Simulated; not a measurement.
Values are calculated unless marked as measured or tabulated.
Species: Db7+. Configuration: [Rn] 5f12 (the NIST ground configuration). Level of theory: Dirac Kohn-Sham, OLYP, spin-unpolarised, spherical densities, point nucleus; open shells are shared between the two j in proportion to 2j + 1 (a radial shooting solver on a logarithmic mesh with Libxc functionals).

Radial electron density D(r) = 4 pi r^2 rho(r):

```
   r/bohr * D(r) (the largest magnitude, 210, reaches the edge; | marks zero)
 0.001161 |               *
 0.001561 |                    *
 0.002099 |                          *
 0.002822 |                                 *
 0.003824 |                                        *
 0.005141 |                                             *
 0.006913 |                                              *
 0.009294 |                                           *
   0.0125 |                                        *
   0.0168 |                                       *
  0.02259 |                                             *
  0.03037 |                                                     *
  0.04083 |                                                    *
  0.05489 |                                             *
   0.0738 |                                               *
  0.09922 |                                                      *
   0.1345 |                                           *
   0.1808 |                                    *
   0.2431 |                                         *
   0.3268 |                           *
   0.4394 |               *
   0.5907 |              *
   0.7942 |          *
    1.068 |     *
    1.436 | *
     1.93 |*
    2.595 *
    3.489 *
```

D(r) has 5 maxima, at r = 0.00659, 0.0342, 0.0976, 0.234, 0.524 bohr, and minima at 0.0148, 0.0604, 0.170, 0.484 bohr, inside which lie 2.16, 10.70, 30.25, 64.29 electrons.

Cost: the run behind this took 0.22 s of wall time on one thread of Arm Neoverse V2. The host was shared with other jobs, which can slow a run.
